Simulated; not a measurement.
C₁₅H₁₅Br₃N₃V⁺, that is fac-VBr3(py)3 with one electron fewer, relaxed as a doublet with UKS PBE-D4/def2-SVP, starting from the PBE-D4/def2-SVP geometry of the neutral triplet. Force threshold 0.03 eV/Å.

Single mean-field runs in def2-SVP are fitted with def2-universal-jkfit. The name describes the triplet; other states may take another shape.

Start:

```xyz
37

V     0.859   -0.592   -1.673
Br    0.028    0.221   -3.817
N     1.124   -1.031    0.424
C     0.357   -0.486    1.399
C     0.525   -0.787    2.753
C     1.530   -1.692    3.127
C     2.327   -2.256    2.120
C     2.098   -1.906    0.785
H    -0.420    0.219    1.070
H    -0.129   -0.313    3.499
H     1.689   -1.952    4.184
H     3.129   -2.970    2.357
H     2.695   -2.322   -0.040
Br    3.270   -0.291   -1.996
N    -1.277   -0.989   -1.123
C    -2.287   -0.143   -1.425
C    -3.615   -0.375   -1.049
C    -3.926   -1.539   -0.333
C    -2.884   -2.427   -0.030
C    -1.583   -2.117   -0.439
H    -2.017    0.736   -2.026
H    -4.391    0.352   -1.330
H    -4.961   -1.756   -0.028
H    -3.069   -3.365    0.513
H    -0.745   -2.807   -0.258
Br    1.015   -2.977   -2.250
N     0.869    1.532   -0.946
C     1.784    1.886   -0.011
C     1.885    3.182    0.504
C     1.012    4.175    0.036
C     0.082    3.821   -0.951
C     0.048    2.500   -1.412
H     2.486    1.099    0.299
H     2.654    3.403    1.258
H     1.068    5.205    0.419
H    -0.610    4.560   -1.380
H    -0.623    2.202   -2.232
```

Q: Estimate the energy that the relaxation releases and the steps that it takes.

A: 0.16 eV, in 13 steps; 2.4 min on 2 threads of AMD EPYC 7R13 on a shared host and a share (18 GiB) of an NVIDIA H100 80GB HBM3. No frequencies were taken in this run, so the end may be a saddle point.

Q: Does the start keep its bonding and symmetry?

A: By distances, no bond broke or formed. The bond that changes most is V1–Br14, from 2.45 to 2.35 Å (atoms count from 1).

Q: Predict the relaxed structure.

A: 
```xyz
37

V     0.9096   -0.6137   -1.6946
Br    0.0164    0.0084   -3.7727
N     1.1608   -1.1326    0.4415
C     0.3931   -0.5892    1.4160
C     0.5477   -0.9114    2.7667
C     1.5360   -1.8357    3.1349
C     2.3339   -2.3974    2.1289
C     2.1186   -2.0231    0.7987
H    -0.3723    0.1314    1.0968
H    -0.1050   -0.4388    3.5143
H     1.6820   -2.1133    4.1897
H     3.1242   -3.1253    2.3607
H     2.7226   -2.4462   -0.0162
Br    3.2098   -0.1690   -1.8565
N    -1.1997   -0.9505   -1.0433
C    -2.1525    0.0025   -1.1585
C    -3.4799   -0.2035   -0.7702
C    -3.8498   -1.4509   -0.2491
C    -2.8652   -2.4404   -0.1297
C    -1.5578   -2.1534   -0.5335
H    -1.8450    0.9637   -1.5894
H    -4.2102    0.6090   -0.8908
H    -4.8893   -1.6498    0.0520
H    -3.0988   -3.4387    0.2668
H    -0.7645   -2.9117   -0.4713
Br    1.1400   -2.9082   -2.3062
N     0.7931    1.5591   -0.9894
C     1.5630    1.9440    0.0593
C     1.6298    3.2632    0.5146
C     0.8840    4.2510   -0.1434
C     0.1091    3.8679   -1.2447
C     0.0939    2.5232   -1.6320
H     2.1752    1.1666    0.5343
H     2.2763    3.5060    1.3698
H     0.9198    5.3001    0.1862
H    -0.4765    4.5999   -1.8189
H    -0.4722    2.2066   -2.5210
```
Bond lengths: 12 × C–C 1.40 Å; 6 × C–N 1.35 to 1.36 Å; 3 × N–V 2.21 to 2.29 Å; 3 × Br–V 2.35 to 2.39 Å; 15 × C–H 1.10 Å.
